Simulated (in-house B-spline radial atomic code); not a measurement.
# Solving the quasi-particle equation for 7s up of Ac²⁺

Configuration [Rn] 7s1, highest spin, start Hartree-Fock; correlation leaves out the 14 deepest shells. Computed with a B-spline radial code for spherical atoms: all electrons, scalar-relativistic (spin-free one-electron X2C), finite nucleus, each spin shell either full or empty, empty states to l = 9 with an (l + 1/2)⁻⁴ tail; G0W0 by contour deformation at full frequency.

RPA overbinds a lone outer s electron by self-correlation, and G0W0 tends to as well.

At the mean-field level ε = -16.671 eV the matrix elements are Σx = -8.696 eV, v_xc = -8.696 eV and Σc(ε) = -0.925 eV, and the slope of the correlation self-energy is dΣc/dω = -0.0331. The quasi-particle energy solves E = ε + Σx − v_xc + Σc(E).

(1) What does the linearised equation give?

(2) How does that compare with the full solution and with static screening?

Results:

(1) Z = 1/(1 − dΣc/dω) = 1/1.0331 = 0.9680. The first-order shift is Σx − v_xc + Σc(ε) = -8.696 − (-8.696) + (-0.925) = -0.925 eV, so E ≈ ε + Z × shift = -16.671 + 0.9680 × (-0.925) = -17.566 eV.

(2) Solving the equation at full frequency dependence gives E = -17.567 eV, where Σc = -0.896 eV and the weight is 0.969; the linearised value is off by 1 meV. Leaving Z out would give -17.596 eV. Static COHSEX puts -1.653 eV in place of Σc and gives -18.324 eV, 0.76 eV deeper.

The run behind this took 4.6 s of wall time on one thread of Arm Neoverse N1. The host was shared with other jobs.
